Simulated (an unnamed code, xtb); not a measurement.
# Isomers of C4H8F2O2 in order of energy

9 gas-phase structures of C4H8F2O2, from a drawn sample of its isomers (lower ones may exist). Each was relaxed with GFN2-xTB; where two conformers were screened, the lower at r2SCAN-D4/def2-SVP is listed:

A. `COC(F)(F)[C@H](C)O`, a singlet
B. `CO[C@H](CF)OCF`, a singlet
C. `CO[C@@H](F)O[C@H](C)F`, a singlet
D. `CO[C@H](F)COCF`, a singlet
E. `CO[C@@H](F)[C@@H](F)OC`, a singlet
F. `COC[C@H](F)OCF`, a singlet
G. `COCO[C@H](F)CF`, a singlet
H. `COC(F)(CF)OC`, a singlet
I. `CO[C@H](C)OC(F)F`, a singlet

**Question.** Estimate their order in r2SCAN-D4/def2-SVP energy at these geometries, lowest first.

**Answer.** Calculated order at r2SCAN-D4/def2-SVP: A (0.0), I (6.1), C (9.7), H (17.9), E (21.7), D (22.3), G (24.5), F (25.1), B (26.0) kcal/mol. Less than 1 kcal/mol parts E and D; G and F; F and B, so the order within those pairs means little.

Energies above the lowest of each column, in kcal/mol; the last columns are at PBE0-D3(BJ)/def2-SVP geometries and were run for some of them only (a dash: not run or not comparable):

```json
{"structure": "A", "GFN2-xTB": "0.0", "HF/STO-3G": "0.9", "r2SCAN-D4/def2-SVP": "0.0", "PBE0-D3(BJ)/def2-SVP": "0.0", "CCSD(T)/def2-SVP + ΔMP2/def2-TZVPP": "0.0"}
{"structure": "I", "GFN2-xTB": "0.0", "HF/STO-3G": "0.2", "r2SCAN-D4/def2-SVP": "6.1", "PBE0-D3(BJ)/def2-SVP": "6.2", "CCSD(T)/def2-SVP + ΔMP2/def2-TZVPP": "6.4"}
{"structure": "C", "GFN2-xTB": "3.4", "HF/STO-3G": "0.0", "r2SCAN-D4/def2-SVP": "9.7", "PBE0-D3(BJ)/def2-SVP": "9.5", "CCSD(T)/def2-SVP + ΔMP2/def2-TZVPP": "9.1"}
{"structure": "H", "GFN2-xTB": "6.5", "HF/STO-3G": "7.6", "r2SCAN-D4/def2-SVP": "17.9", "PBE0-D3(BJ)/def2-SVP": "17.9", "CCSD(T)/def2-SVP + ΔMP2/def2-TZVPP": "–"}
{"structure": "E", "GFN2-xTB": "11.5", "HF/STO-3G": "11.5", "r2SCAN-D4/def2-SVP": "21.7", "PBE0-D3(BJ)/def2-SVP": "–", "CCSD(T)/def2-SVP + ΔMP2/def2-TZVPP": "–"}
{"structure": "D", "GFN2-xTB": "8.8", "HF/STO-3G": "12.6", "r2SCAN-D4/def2-SVP": "22.3", "PBE0-D3(BJ)/def2-SVP": "–", "CCSD(T)/def2-SVP + ΔMP2/def2-TZVPP": "–"}
{"structure": "G", "GFN2-xTB": "9.7", "HF/STO-3G": "11.0", "r2SCAN-D4/def2-SVP": "24.5", "PBE0-D3(BJ)/def2-SVP": "–", "CCSD(T)/def2-SVP + ΔMP2/def2-TZVPP": "–"}
{"structure": "F", "GFN2-xTB": "11.0", "HF/STO-3G": "10.9", "r2SCAN-D4/def2-SVP": "25.1", "PBE0-D3(BJ)/def2-SVP": "–", "CCSD(T)/def2-SVP + ΔMP2/def2-TZVPP": "–"}
{"structure": "B", "GFN2-xTB": "11.8", "HF/STO-3G": "13.8", "r2SCAN-D4/def2-SVP": "26.0", "PBE0-D3(BJ)/def2-SVP": "–", "CCSD(T)/def2-SVP + ΔMP2/def2-TZVPP": "–"}
```

CCSD(T)/def2-SVP + ΔMP2/def2-TZVPP puts A lowest of those it was run on; HF/STO-3G picks C. Some further structures that were screened fall inside this span and aren't listed. Flexible structures stand in one conformer each, not always the lowest. Frequencies (GFN2-xTB) were run for A, C, I alone. ΔMP2 is the change of the MP2 energy from the smaller to the larger basis.

Over these structures GFN2-xTB departs from r2SCAN-D4/def2-SVP by 4.0 kcal/mol on average once a common shift is removed. The r2SCAN-D4/def2-SVP energy: about 2 s on a shared host (unnamed code).

Hardware for the timed runs behind this: 4 threads of Arm Neoverse V1. The machines were shared, and the unnamed code was a development build.
